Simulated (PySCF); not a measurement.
Ligand exchange on a metal centre used in film growth or etching (Hf NH2-N(CH3)2). Gas-phase values, no solvent. One relaxed conformer stands for each flexible species; it need not be the lowest.

Method: PySCF 2.14.0 with TPSSh-D3(BJ)/def2-TZVP // PBE-D3(BJ)/def2-SVP. All candidates: neutral, multiplicity 1. 

The HOMO comes out as -5.89 eV and the LUMO comes out as -0.09 eV. The HOMO–LUMO gap is 5.79 eV.

Identify which member has these values.
A. [Hf(NH2)4]
B. [Hf(N(CH3)2)4]
C. [Hf(NH2)2(N(CH3)2)2]

A, [Hf(NH2)4]. The others give [Hf(N(CH3)2)4]: -5.11 eV, -0.02 eV, 5.09 eV; [Hf(NH2)2(N(CH3)2)2]: -5.24 eV, 0.00 eV, 5.23 eV
